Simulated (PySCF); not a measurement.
Ranking problems on computed properties.

Each SMILES stands for a single optimised conformer of the isolated species, non-relativistic unless stated. Electronic properties by PySCF.

Dipoles, sizes and rotational constants follow the conformer. The torsions of the flexible species, by atom-mapped SMILES:
- `[CH3:1][C:2]#[C:3][C@@H:4]1[CH2:5][O:6][Si@H:7]1[PH2:8]`: H–P8–Si7–O6 -172°, H–P8–Si7–O6 -79°
- `[PH2:1][SiH2:2][CH2:3][c:4]1[cH:5][cH:6][cH:7][o:8]1`: P1–Si2–C3–C4 44°, Si2–C3–C4–C5 121°, H–P1–Si2–C3 -93°, H–P1–Si2–C3 175°
- `[CH3:1][c:2]1[cH:3][o:4][c:5]([SiH2:6][PH2:7])[cH:8]1`: O4–C5–Si6–P7 173°, H–P7–Si6–C5 -82°, H–P7–Si6–C5 -175°
- `[CH2:1]=[N:2][Si@@H:3]([F:4])[CH2:5][SiH2:6][NH2:7]`: C1–N2–Si3–F4 135°, N2–Si3–C5–Si6 -159°, Si3–C5–Si6–N7 54°, H–N7–Si6–C5 74°, H–N7–Si6–C5 -59°
- `[CH3:1][N:2]1[CH2:3][Si@@:4]([NH2:5])([F:6])[SiH2:7]1`: H–N5–Si4–C3 94°, H–N5–Si4–C3 -51°
- `[CH:1]#[C:2][Si@@H:3]([PH2:4])[O:5]/[CH:6]=[CH:7]\[CH3:8]`: C2–Si3–O5–C6 62°, Si3–O5–C6–C7 -163°, H–P4–Si3–C2 -17°, H–P4–Si3–C2 -109°
- `[CH3:1][S:2][SiH:3]([Cl:4])[S:5][CH3:6]`: C1–S2–Si3–Cl4 48°, S2–Si3–S5–C6 40°
- `[CH3:1][C:2](=[O:3])[C:4]#[C:5][SiH2:6][PH2:7]`: H–P7–Si6–C5 43°, H–P7–Si6–C5 -50°
- `[NH2:1][Si@@:2]1([CH2:3][F:4])[CH2:5][SiH2:6][NH:7]1`: N1–Si2–C3–F4 47°, H–N1–Si2–C3 -179°, H–N1–Si2–C3 -37°

The conformers of `C#C[C@@H]1CCO[Si@@H]1P`, `N[Si@@]1(F)CCN[SiH2]1`, `C#C[C@@H]1CCO[Si@H]1P` and `N[Si@@H]1C[C@H](F)[SiH2]N1` aren't listed.

Question: Rank by lowest singlet excitation, lowest first (TDDFT PBE0/def2-SVPD at GFN2-xTB geometries).
A. `N[Si@@]1(F)CCN[SiH2]1`
B. `Cc1coc([SiH2]P)c1`
C. `CN1C[Si@](F)(N)[SiH2]1`
D. `P[SiH2]CC1=CC=CO1`
E. `F[Si@H](N=C)C[SiH2]N`
F. `C#C[C@@H]1CCO[Si@@H]1P`
G. `CC#C[C@@H]1CO[Si@H]1P`

Answer: E (3.99 eV), C (4.86 eV), G (5.23 eV), A (5.33 eV), D (5.54 eV), B (5.65 eV), F (6.20 eV).

Question: Rank by electronic spatial extent ⟨r²⟩ about the centre of nuclear charge, highest first (PBE0/def2-SVPD at GFN2-xTB geometries).
A. `C=N[Si@@H](F)C[SiH2]N`
B. `C#C[Si@@H](P)O/C=C\C`
C. `CC#C[C@@H]1CO[Si@H]1P`
D. `CN1C[Si@@](N)(F)[SiH2]1`
E. `Cc1coc([SiH2]P)c1`
F. `P[SiH2]CC1=CC=CO1`

Answer: C (1955 bohr²), E (1822 bohr²), B (1808 bohr²), A (1473 bohr²), F (1434 bohr²), D (1214 bohr²).

Question: Rank by smallest rotational constant, highest first (GFN2-xTB).
A. `CN1C[Si@@](N)(F)[SiH2]1`
B. `CS[SiH](Cl)SC`
C. `C#C[Si@@H](P)O/C=C\C`
D. `O=C(C#C[SiH2]P)C`
E. `N[Si@@]1(CF)C[SiH2]N1`

Answer: A (1.077 GHz), E (0.992 GHz), B (0.762 GHz), C (0.651 GHz), D (0.564 GHz).

Q: By how much do the two ends of that ranking differ?

A: By 0.513 GHz, between `CN1C[Si@@](N)(F)[SiH2]1` and `CC(=O)C#C[SiH2]P`.

Question: Rank by HOMO energy, highest first (PBE0/def2-SVPD at GFN2-xTB geometries).
A. `C=N[Si@@H](F)C[SiH2]N`
B. `C#C[Si@@H](P)O/C=C\C`
C. `CC#C[C@@H]1CO[Si@H]1P`
D. `P[SiH2]Cc1ccco1`

Answer: D (-6.34 eV), B (-6.69 eV), C (-6.81 eV), A (-7.25 eV).

Question: Rank by static isotropic polarisability, lowest first (PBE0/def2-SVPD at GFN2-xTB geometries).
A. `C=N[Si@@H](F)C[SiH2]N`
B. `N[Si@@H]1C[C@H](F)[SiH2]N1`
C. `C#C[C@@H]1CCO[Si@@H]1P`
D. `N[Si@@]1(CF)C[SiH2]N1`
E. `P[SiH2]CC1=CC=CO1`
F. `[Si@@H]1([C@H](C#CC)CO1)P`
G. `C#C[C@@H]1CCO[Si@H]1P`

Answer: B (87.2 au), D (89.0 au), A (92.5 au), C (108.5 au), G (110.0 au), E (112.5 au), F (115.8 au).

Q: By how much do the two ends of that ranking differ?

A: By 28.6 au, between `CC#C[C@@H]1CO[Si@H]1P` and `N[Si@@H]1C[C@H](F)[SiH2]N1`.

Question: Rank by lowest triplet excitation (Tamm–Dancoff), lowest first (TDA PBE0/def2-SVPD at GFN2-xTB geometries).
A. `C#C[C@@H]1CCO[Si@@H]1P`
B. `N[Si@@]1(CF)C[SiH2]N1`
C. `N[Si@@]1(F)CCN[SiH2]1`
D. `P[SiH2]Cc1ccco1`
E. `C#C[Si@@H](P)O/C=C\C`
F. `C=N[Si@@H](F)C[SiH2]N`
G. `[Si@H]1(P)[C@@H](CO1)C#CC`
H. `N[Si@@H]1C[C@H](F)[SiH2]N1`

Answer: F (3.35 eV), D (3.84 eV), E (4.24 eV), G (4.73 eV), C (4.95 eV), A (5.37 eV), B (5.64 eV), H (5.86 eV).

Run times: 13 timed runs behind this (inputs of 13 to 17 atoms) needed 74 s to 1.9 min of wall time each (median 91 s), on one thread of Arm Neoverse N1 or Arm Neoverse V1. The hosts were shared with other jobs, which can slow a run.
